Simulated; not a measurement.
Rg, 111 electrons, occupied as [Rn] 5f13 6d10 7s2 (a chosen configuration; the ground configuration is not known). Calculated with a radial shooting solver on a logarithmic mesh with Libxc functionals: scalar-relativistic Kohn-Sham, PBE, spin-unpolarised, spherical densities, finite nucleus; Fermi nuclear charge, rms radius 6.05 fm (estimated from 0.836 A^(1/3) + 0.57 fm).

Unscreened Slater integrals over Kohn-Sham orbitals (eV).

\begin{tabular}{lr}
integral & value \\ \hline
F0(6d,6d) & 14.020 \\
F2(6d,6d) & 7.3273 \\
F4(6d,6d) & 4.8688 \\
F0(6d,7s) & 11.205 \\
G2(6d,7s) & 3.8810 \\
F0(6d,6p) & 16.360 \\
F2(6d,6p) & 7.8711 \\
G1(6d,6p) & 8.7427 \\
G3(6d,6p) & 5.4975 \\
F0(6d,5f) & 17.790 \\
F2(6d,5f) & 5.1585 \\
F4(6d,5f) & 2.5407 \\
G1(6d,5f) & 1.6789 \\
G3(6d,5f) & 1.5283 \\
G5(6d,5f) & 1.2400 \\
F0(7s,7s) & 9.8405 \\
F0(7s,6p) & 12.114 \\
G1(7s,6p) & 1.2840 \\
F0(7s,5f) & 12.674 \\
G3(7s,5f) & 0.48766 \\
F0(6p,6p) & 20.732 \\
F2(6p,6p) & 11.355 \\
F0(6p,5f) & 24.329 \\
F2(6p,5f) & 9.8414 \\
G2(6p,5f) & 4.6565 \\
G4(6p,5f) & 3.7376 \\
F0(5f,5f) & 34.052 \\
F2(5f,5f) & 17.401 \\
F4(5f,5f) & 11.627 \\
F6(5f,5f) & 8.6521 \\
\end{tabular}

Derived for the open shells (J is the average intra-shell exchange parameter used in DFT+U). 5f: F4/F2 = 0.668, F6/F2 = 0.497, J = (286 F2 + 195 F4 + 250 F6)/6435 = 1.462 eV.

Time and hardware: the calculation behind this took 0.21 s of wall time on one thread (processor not recorded).
